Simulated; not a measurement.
Consider the substitution at a C–O bond: `C=[C](O)[AlH2]` + NH₃ → `C=[C](N)[AlH2]` + H₂O.

Program: an electronic-structure code. Geometries: PBE0-D4/def2-TZVP. ΔE: electronic, gas phase. CBS: MP2 limit from def2 TZ/QZ plus the TZ coupled-cluster correction, frozen cores. This one scheme is used for every species. Functionals use def2-TZVPP. B3LYP here is the variant with VWN-RPA as its local correlation; programs differ in this. HSE06 is defined as in plane-wave codes. One conformer a species, not always the lowest.

```tsv
level	ΔE (kJ/mol)	difference from CCSD(T)/CBS
LDA (SPW92)	-22.9	-2.5
PBE-D4	-18.9	1.5
revPBE-D4	-20.3	0.1
BLYP-D4	-16.5	3.9
r2SCAN-D4	-17.6	2.8
B97M-V	-13.4	7.0
PBE0-D4	-21.4	-1.0
B3LYP-D4	-18.5	1.9
r2SCANh-D4	-18.8	1.6
r2SCAN0-D4	-20.5	-0.1
HSE06-D4	-21.3	-0.9
BHLYP-D4	-19.6	0.8
CAM-B3LYP-D4	-17.6	2.8
ωB97X-V	-16.4	4.0
ωB97M-V	-17.2	3.2
B2PLYP	-17.5	2.9
PBE-QIDH	-22.2	-1.8
PBE	-16.9	3.5
revPBE	-14.8	5.6
BLYP	-12.3	8.1
r2SCAN	-17.1	3.3
r2SCANh	-18.3	2.1
r2SCAN0	-19.9	0.5
HSE06	-19.8	0.6
BHLYP	-17.2	3.2
CAM-B3LYP	-15.9	4.5
LC-ωPBE	-19.2	1.2
RPA@PBE/def2-TZVPP	-14.4	6.0
HF/def2-SVP	-15.5	4.9
MP2/def2-SVP	-20.4	0.0
CCSD/def2-SVP	-15.6	4.8
CCSD(T)/def2-SVP	-15.1	5.3
HF/def2-TZVPP	-14.4	6.0
MP2/def2-TZVPP	-23.4	-3.0
SCS-MP2/def2-TZVPP	-19.1	1.3
HF/def2-QZVPP	-14.6	5.8
MP2/def2-QZVPP	-25.2	-4.8
SCS-MP2/def2-QZVPP	-20.8	-0.4
HF/CBS(def2)	-14.6	5.8
CCSD/CBS(def2)	-20.5	-0.1
CCSD(T)/CBS	-20.4	0
```

Largest T1 diagnostic among the species: 0.013.

At CCSD(T), def2-SVP lies +5.3 kJ/mol from the extrapolated value and def2-TZVPP +2.9 kJ/mol. In def2-TZVPP, CCSD(T) changes the Hartree–Fock value by −3.0 kJ/mol (the triples alone add +0.1 kJ/mol) and MP2 changes it by −9.0 kJ/mol. From BLYP to BHLYP (50 % exact exchange), in def2-TZVPP and without D4, ΔE moves by −4.9 kJ/mol.

CCSD(T)/CBS has its own doubt, a few kJ/mol and more with outer-core shells, so smaller differences from it don't rank the levels.

Wall-clock times of runs on species here (3 to 10 atoms): BLYP-D4/def2-TZVPP single point (4 runs), 0.2 to 2.6 s each; CAM-B3LYP-D4/def2-TZVPP single point (4 runs), 0.25 to 4 s each; LC-wPBE/def2-TZVPP single point (3 runs), 0.75 to 3.2 s each; r2SCAN-D4/def2-TZVPP single point (4 runs), 0.45 to 6.5 s each; wB97M-V/def2-TZVPP single point (4 runs), 0.55 to 13 s each; PBE0-D4/def2-TZVP vibrational analysis (4 runs), 0.8 s to 2.6 min each. They ran on 2 threads of various AMD EPYC and Arm Neoverse processors (where recorded). Some hosts were shared, so the times are rough. The program was a development build.
